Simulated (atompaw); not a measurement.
# Scattering properties, PAW (atompaw) potential for lutetium

```
Element                 : lutetium
Generator               : atompaw 4.2.0.5
Type                    : PAW
Functional              : LDA (PW92)
Relativity              : scalar-relativistic
Frozen core             : [Kr] 4d10
Valence charge          : 25
Reference configuration : 4f14 5s2 5p6 5d1 6s2 6p0
Partial waves           : 5s (bound): rc 1.85 bohr; 6s (bound): rc 2.25 bohr; 5p (bound): rc 1.75 bohr; 6p (bound, empty): rc 2.25 bohr; 5d (bound): rc 2.25 bohr; 5d channel at 1.55 Ry: rc 2.25 bohr; 4f (bound): rc 0.65 bohr; 4f channel at 2 Ry: rc 0.65 bohr
Local potential         : troulliermartins scheme with l = 4 at 1 Ry, radius 1.95 bohr
Core correction         : smooth core density matched at 1.55 bohr
Augmentation charge     : sinc compensation charge, radius 1.85 bohr; PAW radius 2.25 bohr; waves and projectors: custom rrkj gramschmidtortho
```

The phase is arctan(r·u′/u) with u = r·R(r), unwrapped; energies in Ry, scanned from -6 to 5 Ry. A pole is an energy at which the radial function vanishes at the test radius. The pseudo phase is shifted by a multiple of π to meet the all-electron one at the reference energy, and phase errors are pseudo minus all-electron; the curves can meet again beyond the range given. Levels narrower than the energy grid can be missing from the lists of poles.

```json
{"channel": "s", "radius (bohr)": "2.26", "reference energy (Ry)": "-0.35", "poles, all-electron": "-4.31", "poles, pseudo": "-4.31", "unbroken range about the reference energy with phases within 0.05 rad": "the whole range", "phase error 1 Ry above the reference energy (rad)": "+0.006"}
{"channel": "p", "radius (bohr)": "2.26", "reference energy (Ry)": "-0.10", "poles, all-electron": "-1.85", "poles, pseudo": "-1.85", "unbroken range about the reference energy with phases within 0.05 rad": "below 2.2", "phase error 1 Ry above the reference energy (rad)": "+0.001"}
{"channel": "d", "radius (bohr)": "2.26", "reference energy (Ry)": "-0.14", "poles, all-electron": "1.56", "poles, pseudo": "1.56", "unbroken range about the reference energy with phases within 0.05 rad": "the whole range", "phase error 1 Ry above the reference energy (rad)": "+0.000"}
{"channel": "f", "radius (bohr)": "2.26", "reference energy (Ry)": "-0.72", "poles, all-electron": "-0.67", "poles, pseudo": "-0.67", "unbroken range about the reference energy with phases within 0.05 rad": "the whole range", "phase error 1 Ry above the reference energy (rad)": "-0.000"}
```

Phases in the d channel:

```tsv
E (Ry)	all-electron	pseudo
-6.00	1.383	1.384
-5.52	1.375	1.375
-5.04	1.364	1.364
-4.56	1.352	1.352
-4.08	1.338	1.338
-3.60	1.320	1.320
-3.12	1.297	1.297
-2.64	1.266	1.266
-2.16	1.222	1.222
-1.68	1.154	1.154
-1.20	1.030	1.030
-0.72	0.743	0.743
-0.24	-0.101	-0.101
0.24	-1.034	-1.034
0.72	-1.364	-1.364
1.20	-1.505	-1.505
1.68	-1.588	-1.588
2.16	-1.649	-1.649
2.64	-1.702	-1.702
3.12	-1.756	-1.756
3.60	-1.819	-1.819
4.08	-1.905	-1.904
4.56	-2.042	-2.039
```

Cost: the atompaw run behind this needed 11 s (wall time) on one thread (processor not recorded).
